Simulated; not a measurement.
The structure below was handed to an optimiser as a first guess. [cyclopentasilane]+ (intended: bonds 10 H–Si, 5 Si–Si), bond Si4-H12 stretched by 0.5 A.

```xyz
15

Si     0.8188     1.2064     1.3530
Si     1.9006    -0.5467     0.2537
Si     0.2933    -1.6624    -1.0243
Si    -1.6917    -0.4348    -0.8935
Si    -1.2068     1.5455     0.2439
H      0.5723     0.8482     2.7578
H      1.6381     2.4188     1.4493
H      2.6018    -1.4464     1.1771
H      2.9782    -0.0345    -0.6040
H      0.1037    -3.0429    -0.5625
H      0.7312    -1.8297    -2.4154
H     -3.0801    -1.4605     0.0547
H     -2.2876    -0.1979    -2.2135
H     -1.0816     2.6591    -0.7079
H     -2.2901     1.9784     1.1323
```
Charge +1, spin multiplicity 2.

Question: Does this structure survive relaxation with PBE0/def2-TZVP, unrestricted as run, and what comes out?

Answer: After 40 energy evaluations the energy has fallen by 1.90 eV and the intended bonds are there. Against the start: Newly counted as bonds: Si4–H12 (1.97 → 1.48 Å). The end point (C1): minimum.

Final geometry:
```xyz
15

Si     0.5565     0.9413     1.6751
Si     1.8018    -0.3386    -0.0175
Si     0.2131    -1.6946    -1.1034
Si    -1.8143    -0.6026    -0.6205
Si    -0.9623     1.5363    -0.1529
H     -0.0751     0.0417     2.6674
H      1.2990     2.0589     2.2999
H      2.7191    -0.9446     0.9929
H      2.4886     0.6962    -0.8247
H      0.2945    -3.0573    -0.5262
H      0.5354    -1.6606    -2.5505
H     -2.4202    -1.1346     0.6249
H     -2.7844    -0.5378    -1.7395
H     -0.0979     2.0832    -1.2269
H     -1.7537     2.6136     0.5026
```

At the end point <S²> = 0.76. Bonds are judged by distance (1.2 times the sum of covalent radii, 1.32 for bridging hydrogen, 1.5 where pieces are held stiffly; atoms across a flat four-ring of two O, N, S or halogen bridges, and doubly bridged s-block atoms, are not joined).
